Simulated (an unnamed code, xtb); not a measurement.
C4H9NSSi: 4 structures ranked

4 gas-phase structures of C4H9NSSi, from a drawn sample of its isomers (lower ones may exist). Each was relaxed with GFN2-xTB; where two conformers were screened, the lower at r2SCAN-D4/def2-SVP is listed:

A. `C[Si@H](S)CCC#N`, a singlet
B. `[SiH3]SC1=CCNC1`, a singlet
C. `C[SiH2]S[C@H](C)C#N`, a singlet
D. `CC(C)(C#N)S[SiH3]`, a singlet

Problem. Which do you expect lowest at r2SCAN-D4/def2-SVP, and how would the others follow?

Solution. Calculated order at r2SCAN-D4/def2-SVP: A (0.000), C (0.608), D (0.994), B (1.435) eV.

Energies above the lowest of each column, in eV; the last columns are at B3LYP/def2-SVP geometries and were run for some of them only (a dash: not run or not comparable):

| structure | GFN2-xTB | HF/STO-3G | r2SCAN-D4/def2-SVP | B3LYP/def2-SVP | CCSD(T)/def2-SVP + ΔMP2/def2-TZVPP |
| --- | --- | --- | --- | --- | --- |
| A | 0.588 | 0.000 | 0.000 | 0.000 | 0.000 |
| C | 0.488 | 0.349 | 0.608 | 0.554 | 0.589 |
| D | 0.170 | 0.803 | 0.994 | – | – |
| B | 0.000 | 1.138 | 1.435 | – | – |

CCSD(T)/def2-SVP + ΔMP2/def2-TZVPP puts A lowest of those it was run on; GFN2-xTB picks B. Some further structures that were screened fall inside this span and aren't listed. Flexible structures stand in one conformer each, not always the lowest. Frequencies (GFN2-xTB) were run for A, C alone. ΔMP2 is the change of the MP2 energy from the smaller to the larger basis.

Over these structures GFN2-xTB departs from r2SCAN-D4/def2-SVP by 0.681 eV on average once a common shift is removed. The r2SCAN-D4/def2-SVP energy: about 2.5 s on a shared host (unnamed code, xtb 6.7.1).

Hardware for the timed runs behind this: 4 threads of Arm Neoverse V2. The machines were shared, and the unnamed code was a development build.
